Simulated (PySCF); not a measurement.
**How methods differ on the ionisation energy of Cm⁷¹⁺**

Cm⁷¹⁺ [Ar] 3d7 (4F) → Cm⁷²⁺ [Ar] 3d6 (5D), as a difference of total energies. Calculation: PySCF 2.14, in an uncontracted even-tempered set (17 s from 23 bohr⁻², ratio 2.5; 13 p from 30 bohr⁻², ratio 2.5; 7 d from 30 bohr⁻², ratio 2.5; 4 f from 110 bohr⁻², ratio 2.7; 3 g from 170 bohr⁻², ratio 2.7); scalar relativity by spin-free X2C-1e. Correlated levels: outer shells: [Ne] frozen; virtual orbitals above 40 to 60 times the deepest correlated orbital energy dropped. The calculations carry no spin-orbit coupling.

```tsv
method	ionisation energy (eV)
UHF	8906.7
LDA	8904.1
PBE	8906.2
PBE0	8906.9
r2SCAN	8909.3
TPSS	8906.3
BP86	8907.5
MP2 (outer shells)	8907.9
SCS-MP2 (outer shells)	8908.1
```

Spin-orbit coupling is strong in these open shells (close to jj coupling). The scalar numbers leave it out and a first-order estimate fails, so it can dominate the gap to the real levels.

Breit and QED terms and the two-electron picture change are absent.

For comparison: 8820 ± 60 eV (theoretical estimate listed by NIST; NIST Atomic Spectra Database, ionization energies).
